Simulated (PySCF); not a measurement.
Br2, charge +1, doublet, geometry from GFN2-xTB (a state made from the parent by changing its charge; the spin is typed, not shown lowest).

Here is a job for PySCF.
```python
from pyscf import gto, scf, dft

mol = gto.Mole()
mol.atom = '''
    Br   -0.00000000   -0.00000000   -1.11909265
    Br    0.00000000    0.00000000    1.11909265
'''
mol.basis = 'def2-svp'
mol.charge = 1
mol.spin = 1
mol.verbose = 5
mol.build()

mf = dft.UKS(mol)
mf.xc = 'pbe0'
mf.kernel()
mf.analyze()
```

Question: What is the computed HOMO energy (PBE0/def2-SVP in PySCF)?

Answer: -15.23 eV

Question: What <S^2> does PBE0/def2-SVP give?

Answer: 0.752

Question: What total energy does PBE0/def2-SVP give?

Answer: -5146.6887 Eh

Question: What is the computed number of basis functions (PBE0/def2-SVP)?

Answer: 64

These values belong to the state on which the SCF converged, which isn't shown to be the lowest.
